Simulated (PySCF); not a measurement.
Predicted microwave data (CAM-B3LYP/def2-SVPD in PySCF (dipole) on a GFN2-xTB geometry, gas phase) for one isomer of C3H9F2NSi2:

* Rotational constants: A = 5233, B = 377.5, C = 365.0 MHz
* Dipole components: |μa| = 2.24 D, |μb| = 0.58 D, |μc| = 1.03 D
* Inertial defect: -50.60 u·Å²
* κ: -0.99

**Question.** Which candidate fits, each taken in the one conformer that was computed?
A. `[F:1][SiH:2]([F:3])/[CH:4]=[CH:5]/[CH2:6][NH:7][SiH3:8]` with F1–Si2–C4–C5 128°, C4–C5–C6–N7 0°, C5–C6–N7–Si8 -86°
B. `[F:1][CH:2]([F:3])/[CH:4]=[CH:5]/[SiH2:6][NH:7][SiH3:8]` with F1–C2–C4–C5 126°, C4–C5–Si6–N7 -148°, C5–Si6–N7–Si8 -177°

**Answer.** B. It is FC(F)/C=C/[SiH2]N[SiH3], a near-prolate asymmetric top, point group C1. The candidates at the same level (rigid rotor, commonest isotopes):

```csv
SMILES,A (MHz),B (MHz),C (MHz),μa (D),μb (D),μc (D),Δ (u·Å²),point group,rotor
F[SiH](F)/C=C/CN[SiH3],3001,525.0,482.9,2.22,0.32,0.59,-84.63,C1,near-prolate asymmetric top
FC(F)/C=C/[SiH2]N[SiH3],5233,377.5,365.0,2.24,0.58,1.03,-50.60,C1,near-prolate asymmetric top
```

`F[SiH](F)/C=C/CN[SiH3]` has A 43 % too low. No structure here is proved a minimum.

Of two timed runs behind this (TDDFT CAM-B3LYP/def2-SVPD; inputs of 17 atoms), the shorter took 2.9 min of wall time and the longer 3.1 min, on one thread of Intel Xeon at 2.5 GHz. The hosts were shared, so the times are rough.
